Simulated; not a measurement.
Reactions of BH$_{5}$O$_{2}$Si (`OB(O)[SiH3]`).

Computed with an electronic-structure code on PBE0-D4/def2-TZVP structures; ΔE is electronic, products minus reactants. CCSD(T)/CBS adds triple-zeta CCSD(T) − MP2 to the extrapolated MP2 energy (def2 sets, frozen cores). This one scheme is used for every species. DFT in def2-TZVPP. def2 core potentials past Kr. For I, Se, Te outer-core shells are correlated without core-valence functions, which leaves a few kJ/mol of doubt a bond. Scalar relativity is left out up to krypton. One conformer a species, not always the lowest.

```csv
reaction,CCSD(T)/CBS(def2) (kJ/mol)
`OB(O)[SiH3]` + CH₄ → `CB(O)[SiH3]` + H₂O,119
`OB(O)[SiH3]` + `CF` → `OB(O)CF` + SiH₄,?
`OB(O)[SiH3]` + `N=C([SiH3])CI` → `OB([SiH3])CI` + `N=C(O)[SiH3]`,?
`OB(O)[SiH3]` + `C=C[SiH](F)OC` → `C=C[SiH](F)O[SiH3]` + `CB(O)O`,-233
`OB(O)[SiH3]` + `[F][AlH][SH]` → `[F][AlH][S][SiH3]` + `OBO`,-97
`OB(O)[SiH3]` + `CSS` → `CSSB(O)O` + SiH₄,-103
`OB(O)[SiH3]` + `FC(F)(F)[SeH]` → `OB(O)[Se]C(F)(F)F` + SiH₄,?
`OB(O)[SiH3]` + `CCBS` → `CCBS[SiH3]` + `OBO`,-88
`OB(O)[SiH3]` + `C[SiH2][TeH]` → `C[SiH2][Te]B(O)O` + SiH₄,-77
`OB(O)[SiH3]` + `COB(O)F` → `COB(F)O[SiH3]` + `OBO`,-126
```

Q: Fill in the missing values. (An estimate is asked.)

A: the program gave: `OB(O)[SiH3]` + `CF` → `OB(O)CF` + SiH₄: -16.6 kJ/mol; `OB(O)[SiH3]` + `N=C([SiH3])CI` → `OB([SiH3])CI` + `N=C(O)[SiH3]`: +88.4 kJ/mol; `OB(O)[SiH3]` + `FC(F)(F)[SeH]` → `OB(O)[Se]C(F)(F)F` + SiH₄: -92.8 kJ/mol.

Largest T1 diagnostic: 0.014, for `N=C(O)[SiH3]`.

Wall times of runs on species here (3 to 14 atoms): PBE0-D4/def2-TZVPP single point (26 runs), 0.2 to 8.5 s each on 2 to 4 threads, plus one NVIDIA H100 GPU for 4 of the runs; PBE0-D4/def2-TZVP vibrational analysis (20 runs), 0.8 s to 4.3 min each on 2 to 4 threads, plus one NVIDIA H100 GPU for one of the runs. They ran on various AMD EPYC, Arm Neoverse and Intel Xeon processors (where recorded). Some hosts and some GPUs were shared, so the times are rough. The program was a development build.
